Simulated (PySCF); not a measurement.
# Two-photon absorption: SMILES B1C=CC=C1, C4H5B

Geometry:
| atom | x (Å) | y (Å) | z (Å) |
| --- | --- | --- | --- |
| B1 | -0.131 | 1.178 | 0.477 |
| C2 | -1.273 | 0.229 | -0.054 |
| C3 | -0.661 | -0.886 | -0.463 |
| C4 | 0.833 | -0.809 | -0.265 |
| C5 | 1.201 | 0.357 | 0.275 |
| H6 | -0.248 | 2.276 | 0.931 |
| H7 | -2.343 | 0.380 | -0.107 |
| H8 | -1.135 | -1.765 | -0.891 |
| H9 | 1.489 | -1.629 | -0.543 |
| H10 | 2.227 | 0.617 | 0.500 |

Theory: TDDFT CAM-B3LYP/def2-TZVPD excited states, vertical, gas phase in PySCF. Geometry: PBE0-D3(BJ)/def2-TZVP.

Task: How strongly do the lowest singlets absorb one photon, and two photons of half the energy?

Result: δ for parallel linear polarisation; σ at the peak of a Lorentzian of half width 0.1 eV, single beam; Ω is circular over linear.
```csv
state,E (eV),f,photon λ (nm),δ (au),σ (GM),Ω,main
S1,2.49,0.004,995,<0.1,0.00,–,HOMO→LUMO 0.99
S2,4.55,0.000,545,0.17,0.00,1.50,HOMO−1→LUMO 0.99
S3,4.67,0.001,530,0.54,0.00,1.50,HOMO−2→LUMO 0.98
S4,5.97,0.000,415,0.26,0.00,1.50,HOMO−4→LUMO 0.97
S5,6.13,0.000,405,42.7,0.59,1.50,"HOMO→LUMO+1 0.86, HOMO→LUMO+2 0.10"
S6,6.28,0.078,395,157,2.26,0.37,"HOMO−3→LUMO 0.85, HOMO→LUMO+8 0.13"
```

Among these, the strongest one-photon state is S6, the strongest two-photon state S6, with a dipole change of 1.2 D (relaxed, norm of the difference vector).

Time and hardware: the PySCF run behind this (10 atoms in its input) took 26 s of wall time on one thread of Arm Neoverse V2. The host was shared, so the time is rough.
